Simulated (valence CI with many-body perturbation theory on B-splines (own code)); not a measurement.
## Energy levels of Fl

Computed by configuration interaction combined with many-body perturbation theory (CI+MBPT): four valence electrons over a frozen Dirac-Fock core [Rn] 5f14 6d10, a basis of 11 s, 11 p, 9 d, 7 f, 5 g, 2 h, 1 i functions for each j, with the one-electron correlation potential Σ1 (screened to all orders), the two-electron term Σ2, the three-electron term Σ3, Breit, model QED; selected single and double excitations, second order for the rest, scaled by the run's own slope (own B-spline code, finite nucleus).

Mean errors against measured p-block spectra of neutral and singly charged atoms are about 60 cm⁻¹ for light ones, 150 cm⁻¹ for heavy ones and 200 to 350 for 6p and 7p shells, the worst levels three or four times that. The list stops below the first excitations out of the core.

Levels 1 to 15 of 15, with energies above the lowest level, (7s^2 7p1/2^2) J=0. "Leading %" is the weight of the configuration and term that name the level; weights of strongly mixed levels are sums over their largest components and can fall short. In the jj column 3d3/2^4 stands for four electrons in 3d with j = 3/2.

| No. | Configuration | Term | J | E (eV) | Leading % | g | Leading jj |
| --- | --- | --- | --- | --- | --- | --- | --- |
| 1 | 7s2 7p2 | 3P | 0 | 0.0000 | 71 |  | 7s^2 7p1/2^2 (98 %) |
| 2 | 7s2 7p2 | 3P | 1 | 3.507 | 98 | 1.499 | 7s^2 7p1/2 7p3/2 (98 %) |
| 3 | 7s2 7p2 | 1D | 2 | 3.781 | 60 | 1.188 | 7s^2 7p1/2 7p3/2 (97 %) |
| 4 | 7s2 7p 8s | 3P° | 0 | 5.401 | 97 |  | 7s^2 7p1/2 8s (97 %) |
| 5 | 7s2 7p 8s | 3P° | 1 | 5.443 | 66 | 1.340 | 7s^2 7p1/2 8s (96 %) |
| 6 | 7s2 7p 8p | 3D | 1 | 6.371 | 71 | 0.666 | 7s^2 7p1/2 8p1/2 (96 %) |
| 7 | 7s2 7p 8p | 3P | 0 | 6.535 | 65 |  | 7s^2 7p1/2 8p1/2 (96 %) |
| 8 | 7s2 7p 8p | 3P | 1 | 6.800 | 48 | 1.496 | 7s^2 7p1/2 8p3/2 (96 %) |
| 9 | 7s2 7p 8p | 3D | 2 | 6.821 | 50 | 1.170 | 7s^2 7p1/2 8p3/2 (96 %) |
| 10 | 7s2 7p 7d | 3F° | 2 | 6.888 | 71 | 0.772 | 7s^2 7p1/2 7d3/2 (96 %) |
| 11 | 7s2 7p 7d | 3D° | 1 | 6.940 | 49 | 0.830 | 7s^2 7p1/2 7d3/2 (95 %) |
| 12 | 7s2 7p 7d | 3P° | 2 | 6.941 | 45 | 1.280 | 7s^2 7p1/2 7d5/2 (96 %) |
| 13 | 7s2 7p 7d | 3F° | 3 | 6.950 | 44 | 1.113 | 7s^2 7p1/2 7d5/2 (96 %) |
| 14 | 7s2 7p 9s | 3P° | 0 | 7.102 | 96 |  | 7s^2 7p1/2 9s (96 %) |
| 15 | 7s2 7p 9s | 3P° | 1 | 7.112 | 64 | 1.331 | 7s^2 7p1/2 9s (96 %) |

The ionisation energy to 7s2 7p 2P°_1/2 of the next ion comes out as 8.5059 eV. All 15 levels together are meant to be complete up to 7.180 eV.

Time and hardware: the run behind this took 3.3 min of wall time on one thread of Intel Xeon at 2.3 GHz. The host was shared with other jobs.
